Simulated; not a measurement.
Reactions of `C=CB(C)Cl`.

Computed with an electronic-structure code on PBE0-D4/def2-TZVP structures; ΔE is electronic, products minus reactants. CBS: MP2 limit from def2 TZ/QZ plus the TZ coupled-cluster correction, frozen cores. This one scheme is used for every species, atoms too. Double bonds are as drawn, so ΔE can hold a change between cis and trans. Functionals use def2-TZVPP. Open shells (•) are unrestricted, without spin–orbit coupling. Spin–orbit coupling would lower the free atoms: a little for B, C, Cl. Bonds to Ga are less sure, by a few kJ/mol each and by 10 to 20 or more in all where they break to atoms, as the def2 sets lack core-valence functions. Scalar relativity is left out up to krypton. Each species was taken in one conformer, which may not be the lowest. Close contacts that the SMILES don't draw, and that count in the energies: B···Cl 2.26 Å in `ClC1BCC1`.

```
                                             reaction  CCSD(T)/CBS(def2) (kcal/mol)
                            `C=CB(C)Cl` → `CB/C=C/Cl`                          36.0
`C=CB(C)Cl` + `[F][GaH2]` → `C=C[B](C)[GaH][F]` + HCl                          26.6
        `C=CB(C)Cl` + `N=C=O` → `CB(Cl)N=C=O` + `C=C`                         -19.6
                `C=CB(C)Cl` + `PS` → `CSP` + `C=CBCl`                          13.5
             `C=CB(C)Cl` + CH₃OH → `C=CB(Cl)CO` + CH₄                             ?
                             `C=CB(C)Cl` → `ClC1BCC1`                          49.9
           `C=CB(C)Cl` + SiH₄ → `C=CB(C)[SiH3]` + HCl                             ?
                 `C=CB(C)Cl` → B• + 3 C• + Cl• + 6 H•                        1059.8
            `C=CB(C)Cl` + `CCCC` → `C=CCCCC` + `CBCl`                          13.0
        `C=CB(C)Cl` + `N=CCN` → `C/N=C\CN` + `C=CBCl`                             ?
```

Problem. Fill in the missing values. (Best estimate.)

Solution. Computed: `C=CB(C)Cl` + CH₃OH → `C=CB(Cl)CO` + CH₄: +0.5 kcal/mol; `C=CB(C)Cl` + SiH₄ → `C=CB(C)[SiH3]` + HCl: +29.6 kcal/mol; `C=CB(C)Cl` + `N=CCN` → `C/N=C\CN` + `C=CBCl`: +20.7 kcal/mol.

Largest T1 diagnostic: 0.018, for `N=C=O`.

Wall-clock times of runs on species here (2 to 18 atoms): PBE0-D4/def2-TZVPP single point (22 runs), 0.2 to 11 s each on 2 to 4 threads, plus one NVIDIA H100 GPU for 2 of the runs; PBE0-D4/def2-TZVP vibrational analysis (16 runs), 1.5 s to 3.1 min each on 2 to 4 threads, plus one NVIDIA H100 GPU for one of the runs. They ran on various AMD EPYC, Arm Neoverse and Intel Xeon processors (where recorded). Some hosts and some GPUs were shared with other jobs. The program was a development build.
